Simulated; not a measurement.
Reactions of `[Cl][In]([Cl])[GeH3]`.

Gas-phase electronic energies from the program, PBE0-D4/def2-TZVP geometries. CBS: MP2 limit from def2 TZ/QZ plus the TZ coupled-cluster correction, frozen cores. This one scheme is used for every species. Functionals use def2-TZVPP. Elements past krypton have def2 core potentials. For Ge, In outer-core shells are correlated without core-valence functions, which leaves a few kJ/mol of doubt a bond. Scalar relativity is left out up to krypton. Each species was taken in one conformer, which may not be the lowest. Close contacts that the SMILES don't draw, and that count in the energies: O···B 1.68 Å in `BCO`.

| reaction | CCSD(T)/CBS(def2) (kJ/mol) |
| --- | --- |
| `[Cl][In]([Cl])[GeH3]` + `BCO` → `[OH][In]([Cl])[Cl]` + `B[CH2][GeH3]` | ? |
| `[Cl][In]([Cl])[GeH3]` + `N[SiH2][SiH2][SiH3]` → `[SiH3][SiH2][SiH2][GeH3]` + `[NH2][In]([Cl])[Cl]` | 70 |
| `[Cl][In]([Cl])[GeH3]` + `BNC` → `B[N](C)[GeH3]` + `[Cl][InH][Cl]` | 68 |
| `[Cl][In]([Cl])[GeH3]` + `NB(O)Cl` → `NB(Cl)[O][GeH3]` + `[Cl][InH][Cl]` | 51 |
| `[Cl][In]([Cl])[GeH3]` + `OPO` → `O[P](O)[GeH3]` + `[Cl][InH][Cl]` | 65 |
| `[Cl][In]([Cl])[GeH3]` + NH₃ → `[NH2][In]([Cl])[Cl]` + GeH₄ | 59 |
| `[Cl][In]([Cl])[GeH3]` + CH₃OH → `C[O][In]([Cl])[Cl]` + GeH₄ | ? |
| `[Cl][In]([Cl])[GeH3]` + `CCC#CF` → `FC#C[CH2][GeH3]` + `[CH3][In]([Cl])[Cl]` | 43 |
| `[Cl][In]([Cl])[GeH3]` + `N=C=O` → `O=C=[N][GeH3]` + `[Cl][InH][Cl]` | 27 |
| `[Cl][In]([Cl])[GeH3]` + `[SiH3]N[SiH3]` → `[SiH3][N]([SiH3])[In]([Cl])[Cl]` + GeH₄ | ? |

(1) Fill in the missing values. (An estimate is asked.)

Largest T1 diagnostic: 0.018, for `N=C=O`.

Results:

(1) Computed: `[Cl][In]([Cl])[GeH3]` + `BCO` → `[OH][In]([Cl])[Cl]` + `B[CH2][GeH3]`: -61.0 kJ/mol; `[Cl][In]([Cl])[GeH3]` + CH₃OH → `C[O][In]([Cl])[Cl]` + GeH₄: +52.2 kJ/mol; `[Cl][In]([Cl])[GeH3]` + `[SiH3]N[SiH3]` → `[SiH3][N]([SiH3])[In]([Cl])[Cl]` + GeH₄: +38.4 kJ/mol.

Wall-clock times of runs on species here (4 to 14 atoms): PBE0-D4/def2-TZVPP single point (25 runs), 0.46 to 4.7 s each on 2 to 8 threads, plus one NVIDIA H100 GPU for one of the runs; PBE0-D4/def2-TZVP vibrational analysis (23 runs), 7.5 s to 3.1 min each on 2 to 8 threads, plus one NVIDIA H100 GPU for 2 of the runs. They ran on various AMD EPYC and Arm Neoverse processors (where recorded). Some hosts and some GPUs were shared with other jobs. The program was a development build.
